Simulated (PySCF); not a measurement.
HFSSn (SMILES [F][Sn][SH]), singlet, at a GFN2-xTB geometry (such geometries of metal compounds can be far from the true shape) (all electrons, no relativity). Base run: CASSCF(4,6)/STO-3G (PySCF).

The PySCF input:
```python
from pyscf import gto, scf, mcscf
import numpy

mol = gto.M(
    atom='''
Sn    0.17401623   -0.22613684    0.48849323
F     0.43686429   -1.68163203   -0.93841801
S    -0.73272768    1.49924741   -0.99375314
H    -0.90894701    2.45357167   -0.07884926
''',
    basis='sto-3g',
    verbose=3,
)

mf = scf.RHF(mol)
mf.kernel()
mc = mcscf.CASSCF(mf, 6, 4)
mc.fix_spin_(ss=0.0)
mc.kernel()
occ = numpy.linalg.eigvalsh(mc.fcisolver.make_rdm1(mc.ci, mc.ncas, mc.nelecas))[::-1]
ss = mc.fcisolver.spin_square(mc.ci, mc.ncas, mc.nelecas)[0]
print('natural occupations', occ.round(4), ' <S^2>', round(ss, 4))
```

Variants of this job, named by their change:

```json
[
 {"change": "base", "ΔE vs base (kcal/mol)": "0.000", "natural occupations": "1.97 1.96 0.04 0.03 0.00 0.00", "<S^2> of the state": "0.00"},
 {"change": "orbitals = fixed (CASCI)", "ΔE vs base (kcal/mol)": "2.86", "natural occupations": "1.98 1.95 0.04 0.03 0.00 0.00", "<S^2> of the state": "0.00"},
 {"change": "state_average = 2 states", "ΔE vs base (kcal/mol)": "(withheld)", "natural occupations": "-", "<S^2> of the state": "-"},
 {"change": "active space = 8 electrons, 8 orbitals", "ΔE vs base (kcal/mol)": "-26.61", "natural occupations": "1.98 1.97 1.96 1.92 0.08 0.06 0.04 0.00", "<S^2> of the state": "0.00"},
 {"change": "active space = 8 electrons, 7 orbitals", "ΔE vs base (kcal/mol)": "-26.11", "natural occupations": "1.98 1.97 1.96 1.92 0.08 0.06 0.04", "<S^2> of the state": "0.00"},
 {"change": "correction = SC-NEVPT2", "ΔE vs base (kcal/mol)": "-28.89", "natural occupations": "1.97 1.96 0.04 0.03 0.00 0.00", "<S^2> of the state": "0.00"},
 {"change": "orbitals = fixed (CASCI); correction = SC-NEVPT2", "ΔE vs base (kcal/mol)": "(withheld)", "natural occupations": "1.98 1.95 0.04 0.03 0.00 0.00", "<S^2> of the state": "0.00"},
 {"change": "fix_spin_ = off", "ΔE vs base (kcal/mol)": "0.000", "natural occupations": "1.97 1.96 0.04 0.03 0.00 0.00", "<S^2> of the state": "0.00"},
 {"change": "solver = newton", "ΔE vs base (kcal/mol)": "0.000", "natural occupations": "1.97 1.96 0.04 0.03 0.00 0.00", "<S^2> of the state": "0.00"},
 {"change": "active space = 6 electrons, 4 orbitals", "ΔE vs base (kcal/mol)": "(withheld)", "natural occupations": "(withheld)", "<S^2> of the state": "0.00"},
 {"change": "conv_tol = 1e-5", "ΔE vs base (kcal/mol)": "0.000", "natural occupations": "1.97 1.96 0.04 0.03 0.00 0.00", "<S^2> of the state": "0.00"}
]
```

Q: Complete the blanks.

A: 
- state_average = 2 states, ΔE vs base (kcal/mol): -9.78
- orbitals = fixed (CASCI); correction = SC-NEVPT2, ΔE vs base (kcal/mol): -30.78
- active space = 6 electrons, 4 orbitals, ΔE vs base (kcal/mol): 6.90
- active space = 6 electrons, 4 orbitals, natural occupations: 2.00 2.00 1.95 0.05

Active orbitals are taken around the Fermi level unless the row says otherwise; CASSCF can end in different local minima, and two programs can end on different orbitals. State-averaged rows give the lowest state. Here that state lies below the base, so the base run ended in a higher local minimum of CASSCF(4,6), and every ΔE is measured from that solution: state averaging cannot lower the ground state below the best state-specific result in the same active space.
